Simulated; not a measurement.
An input meant for tosylate (C₇H₇O₃S⁻) (charge -1, singlet).

```yaml
crystal:
  periodic: [false, false, false]
  atoms:
    - {symbol: C, position_ang: [-2.964890, 0.418538, -0.157319]}
    - {symbol: C, position_ang: [-1.471330, 0.212567, -0.064517]}
    - {symbol: C, position_ang: [-0.571449, 1.236371, -0.429996]}
    - {symbol: C, position_ang: [0.815135, 1.034480, -0.382909]}
    - {symbol: C, position_ang: [1.335033, -0.198396, 0.041974]}
    - {symbol: S, position_ang: [3.146937, -0.434002, 0.196780]}
    - {symbol: O, position_ang: [3.341187, -1.902508, -0.045379]}
    - {symbol: O, position_ang: [3.718729, 0.462880, -0.862246]}
    - {symbol: O, position_ang: [3.417384, 0.009068, 1.604637]}
    - {symbol: C, position_ang: [0.453685, -1.230077, 0.402256]}
    - {symbol: C, position_ang: [-0.931984, -1.022592, 0.354021]}
    - {symbol: H, position_ang: [-3.509825, -0.190949, 0.593109]}
    - {symbol: H, position_ang: [-3.242398, 1.481172, 0.001671]}
    - {symbol: H, position_ang: [-3.362325, 0.128537, -1.156484]}
    - {symbol: H, position_ang: [-0.972388, 2.211190, -0.759574]}
    - {symbol: H, position_ang: [1.528678, 1.816257, -0.686762]}
    - {symbol: H, position_ang: [0.888323, -2.195218, 0.705916]}
    - {symbol: H, position_ang: [-1.618493, -1.837310, 0.644833]}
basis:
  gaussian: {orbitals: def2-SVP}
total_charge: -1
hamiltonian: {xc: {name: r2SCAN}}
correlation: {method: rpa}
scf: {max_iter: 3}
```

```sh
$ dft run in.yaml --threads 4 --pin off --events-out ev --progress --plain --max-ram 6963MiB
```

Output, abridged:

```
Error: invalid value for `basis.gaussian`: such a run doesn't read scf.max_iter; remove what it names
```

In this input the input holds a key that doesn't belong there. The input was rejected before any iteration.

Time and hardware: the calculation behind this (18 atoms in its input) lasted 0.05 s of wall time on 4 threads of Arm Neoverse V1. The host was shared with other jobs. The program was a development build.
